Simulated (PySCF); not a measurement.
## Dipole moment and polarisability of `N#C[C@H]1C[Si@@H](O[SiH3])C1`

Compound: C₄H₉NOSi₂.
Numbering: `[N:1]#[C:2][C@H:3]1[CH2:4][Si@@H:5]([O:6][SiH3:7])[CH2:8]1` (hydrogens: H9 on C3; H10, H11 on C4; H12 on Si5; H13, H14, H15 on Si7; H16, H17 on C8)

Geometry (GFN2-xTB, Å), atoms numbered from 1 in this order:
```
atom  x, y, z in Å
N1    -3.0272   -1.6617    1.5523
C2    -2.4035   -1.3010    0.6626
C3    -1.5850   -0.8280   -0.4148
C4    -1.2545    0.6831   -0.3037
Si5    0.5854    0.3205   -0.6700
O6     1.6980    0.8506    0.3673
Si7    2.4319    1.2816    1.7582
C8    -0.1514   -1.4203   -0.3926
H9    -2.0827   -1.0479   -1.3622
H10   -1.8272    1.2972   -0.9940
H11   -1.4464    1.0552    0.7025
H12    1.1028    0.6538   -1.9902
H13    3.8365    0.9574    1.5317
H14    1.8447    0.5054    2.8470
H15    2.1875    2.7139    1.9070
H16    0.0801   -1.8548    0.5795
H17    0.0039   -2.1931   -1.1412
```

Level: PBE0/def2-SVPD (PySCF), static field, nuclei fixed, core orbitals frozen in the response. The polarisability tensor in these axes (au):

```
x   110.06  12.56  -5.13
y    12.56  93.86  -2.78
z    -5.13  -2.78  95.35
```

Question: Give the principal values, the mean and the anisotropy Δα = √{½[(α1 − α2)² + (α2 − α3)² + (α1 − α3)²]}.

Answer: Principal values 87.01, 93.87 and 118.38 au; mean 99.76 au = 14.78 Å³ = 16.45 × 10⁻⁴⁰ C²·m²/J; Δα = 28.57 au (29 % of the mean).

Question: What is the dipole moment, and where does it point?

Answer: (2.73, 1.59, -2.39) D, 3.96 D in size, pointing from the negative to the positive side. Measured along this direction, the outermost atoms are N1 at the negative end and H12 and H13 at the positive end.

Question: Along which axes do the principal values lie, and how far do the nuclei extend along each?

Answer: Largest value along (0.85, 0.46, -0.25), where the nuclei span 7.06 Å; middle along (0.21, 0.12, 0.97), 5.11 Å; least along (-0.48, 0.88, 0.00), 3.94 Å. The response follows the extents in order.

Question: Rayleigh depolarisation ratio (linearly polarised light, static tensor)?

Answer: ρ = 3Δα²/(45ᾱ² + 4Δα²) = 2448.0/(447807 + 3264.0) = 0.00543.

Question: In TDDFT the mean static polarisability is Σ f/ω² over all singlet excitations (ω in hartree). How much of it do the 6 lowest give? Their energies (eV) and oscillator strengths: 6.78, 0.0000; 6.98, 0.0003; 7.19, 0.0021; 7.27, 0.0064; 7.31, 0.1460; 7.53, 0.0123.

Answer: They add up to 2.31 au, 2.3 % of the 99.76 au; the largest single term is 2.02 au, from the state at 7.31 eV. Terms in order: 0.00, 0.00, 0.03, 0.09, 2.02, 0.16 au. Higher excitations give the rest. The strengths listed sum to 0.167.

Geometry: GFN2-xTB, one conformer, isolated molecule.

The TDDFT PBE0/def2-SVPD run behind this (17 atoms in its input) took 38 s on one thread of AMD EPYC 9R14, with a peak memory of 0.93 GiB. The host was shared with other jobs.
